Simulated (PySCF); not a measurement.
Gas-phase reaction: CuF + C₂HF + H₂ = CuH + 2 CHF

Computed with PySCF (xtb for GFN2) and rigid-rotor harmonic-oscillator thermochemistry at 1 bar. † marks an energy on the PBE0/def2-TZVP geometry and frequencies; other levels use their own. MP2 and CCSD(T) freeze the core. All species are closed-shell singlets. B3LYP is the form with VWN-RPA correlation. Cu: all electrons, no relativistic terms. CHF: computed as isolated molecules; such fragments, hydroxides, amides, oligomers or adducts are transient or little studied in the gas. MP2 isn't extrapolated to the basis-set limit. CCSD(T) isn't extrapolated to the basis-set limit. Warning, large T1 diagnostic: CuF, CuH (CCSD(T)/def2-TZVPP†).

```json
[
 {"level": "B3LYP/def2-TZVP†", "ΔH°(298 K), kJ": "457"},
 {"level": "BLYP/def2-TZVP†", "ΔH°(298 K), kJ": "450"},
 {"level": "CCSD(T)/def2-TZVPP†", "ΔH°(298 K), kJ": "___"},
 {"level": "GFN2-xTB", "ΔH°(298 K), kJ": "___"},
 {"level": "HF/def2-TZVP†", "ΔH°(298 K), kJ": "415"},
 {"level": "MP2/def2-SVP†", "ΔH°(298 K), kJ": "525"},
 {"level": "MP2/def2-TZVPP†", "ΔH°(298 K), kJ": "___"},
 {"level": "PBE/def2-TZVP†", "ΔH°(298 K), kJ": "468"},
 {"level": "PBE0/def2-TZVP", "ΔH°(298 K), kJ": "471"},
 {"level": "LDA/def2-TZVP†", "ΔH°(298 K), kJ": "499"},
 {"level": "ωB97X-V/def2-TZVP†", "ΔH°(298 K), kJ": "___"}
]
```

Task: Complete the blanks.

Result: 
- CCSD(T)/def2-TZVPP†, ΔH°(298 K), kJ: 456
- GFN2-xTB, ΔH°(298 K), kJ: 505
- MP2/def2-TZVPP†, ΔH°(298 K), kJ: 519
- ωB97X-V/def2-TZVP†, ΔH°(298 K), kJ: 457
